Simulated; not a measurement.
Cu(tfac)(CO) (C₆H₄CuF₃O₃), relaxed as a singlet with RKS PBE-D4/def2-SVP, starting from the GFN2-xTB geometry. Force threshold 0.03 eV/Å.

Start:

```csv
atom,x (Å),y (Å),z (Å)
Cu1,-1.968,0.730,0.914
O2,-0.183,0.695,1.584
C3,0.816,0.254,0.954
C4,2.140,0.307,1.661
C5,0.775,-0.279,-0.351
C6,-0.392,-0.374,-1.086
C7,-0.230,-0.984,-2.491
F8,0.294,-2.221,-2.431
F9,0.613,-0.257,-3.246
F10,-1.377,-1.073,-3.156
O11,-1.567,-0.035,-0.776
H12,2.074,-0.271,2.581
H13,2.352,1.337,1.943
H14,2.944,-0.078,1.044
H15,1.689,-0.630,-0.800
C16,-3.495,1.269,1.606
O17,-4.484,1.609,2.052
```

Task: Estimate the energy that the relaxation releases and the steps that it takes.

Result: 13.7 kJ/mol, in 5 steps; 24 s on 2 threads of AMD EPYC 7R13 on a shared host and a share (18 GiB) of an NVIDIA H100 80GB HBM3. No frequencies were taken in this run, so the end may be a saddle point.

Task: Does the start keep its bonding and symmetry?

Result: By distances, no bond broke or formed. The bond that changes most is Cu1–O11, from 1.90 to 1.96 Å (atoms count from 1). Point group Cs at the start, Cs at the end, both within 0.05 Å.

Task: Predict the relaxed structure.

Result: 
```xyz
17

Cu   -2.001    0.736    0.928
O    -0.173    0.697    1.609
C     0.832    0.250    0.958
C     2.160    0.312    1.679
C     0.781   -0.285   -0.357
C    -0.392   -0.393   -1.123
C    -0.231   -1.002   -2.538
F     0.297   -2.248   -2.463
F     0.615   -0.251   -3.285
F    -1.402   -1.080   -3.180
O    -1.579   -0.054   -0.813
H     2.090   -0.269    2.621
H     2.367    1.362    1.971
H     3.000   -0.073    1.073
H     1.717   -0.638   -0.808
C    -3.541    1.292    1.635
O    -4.539    1.645    2.091
```
Bond lengths: 4 × C–C 1.41 to 1.55 Å; 3 × C–O 1.15 to 1.28 Å; 3 × C–F 1.34 to 1.36 Å; 2 × Cu–O 1.95 to 1.96 Å; 1 × C–Cu 1.78 Å; 4 × C–H 1.10 to 1.11 Å.
